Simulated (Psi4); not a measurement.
chlorotrifluoromethane (CClF3), singlet, geometry from GFN2-xTB.

Here is a job for Psi4.
```
memory 2 GB

molecule {
0 1
  F    -0.86134566   -0.63254016   -1.02874238
  C    -0.35035604   -0.00774362    0.01889747
  F    -0.84407447    1.21875581    0.05006863
  F    -0.74576507   -0.64039210    1.11088556
  Cl    1.42134135    0.03141469   -0.07666418
}

set basis aug-cc-pvdz

energy('mp2')
print_variables()
```

**Question.** What does this run give for the number of basis functions, nuclear repulsion energy?

**Answer.** 
number of basis functions: 119
nuclear repulsion energy: 250.0951 Eh
